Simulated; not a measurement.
Reactions of CH$_{2}$InNO (`O=C=[N][InH2]`).

Isolated molecules relaxed with PBE0-D4/def2-TZVP; ΔE leaves out vibrations. CBS: MP2 limit from def2 TZ/QZ plus the TZ coupled-cluster correction, frozen cores. This one scheme is used for every species. Double bonds are as drawn, so ΔE can hold a change between cis and trans. Elements past krypton have def2 core potentials. For Ge, In, Sn outer-core shells are correlated without core-valence functions, which leaves a few kJ/mol of doubt a bond. Scalar relativity is left out up to krypton. Each species was taken in one conformer, which may not be the lowest. Close contacts that the SMILES don't draw, and that count in the energies: S···B 2.08 Å in `B[SiH](F)S`; S···B 2.09 Å in `B[SiH](F)[S][InH2]`.

(1) Order these by ΔE at CCSD(T)/CBS, lowest first. (Best estimate.)
A. `O=C=[N][InH2]` + `[SiH3]B1CO1` → `[InH2][B]1CO1` + `O=C=N[SiH3]`
B. `O=C=[N][InH2]` + tert-butylamine → `CC(C)(C)[NH][InH2]` + `N=C=O`
C. `O=C=[N][InH2]` + `[SiH3]/C=C\[SiH2]Cl` → `O=C=[N][InH][Cl]` + `[SiH3]/C=C/[SiH3]`
D. `O=C=[N][InH2]` + propane → `C[CH](C)[InH2]` + `N=C=O`
E. `O=C=[N][InH2]` + `N=[C](N)[AlH][F]` → `N=[C](N)[InH2]` + `O=C=[N][AlH][F]`
F. `O=C=[N][InH2]` + `C[N]([SiH3])[GeH3]` → `C[N]([GeH3])[InH2]` + `O=C=N[SiH3]`
G. `O=C=[N][InH2]` + `B[SiH](F)S` → `B[SiH](F)[S][InH2]` + `N=C=O`
H. `O=C=[N][InH2]` + `F[CH2][SnH3]` → `F[CH2][InH2]` + `O=C=[N][SnH3]`

Largest T1 diagnostic: 0.018, for `N=C=O`.

Answers

(1) G (-0.65 eV), E (-0.52 eV), C (-0.31 eV), A (-0.15 eV), F (+0.15 eV), H (+0.40 eV), B (+0.57 eV), D (+1.26 eV).

Wall-clock times of runs on species here (4 to 18 atoms): PBE0-D4/def2-TZVP relaxation (22 runs), 11 s to 3 min each on 2 to 4 threads, plus one NVIDIA H100 GPU for 3 of the runs; PBE0-D4/def2-TZVP vibrational analysis (20 runs), 16 s to 10 min each on 2 to 4 threads, plus one NVIDIA H100 GPU for 2 of the runs. They ran on various AMD EPYC, Arm Neoverse and Intel Xeon processors (where recorded). Some hosts and some GPUs were shared with other jobs. The program was a development build.
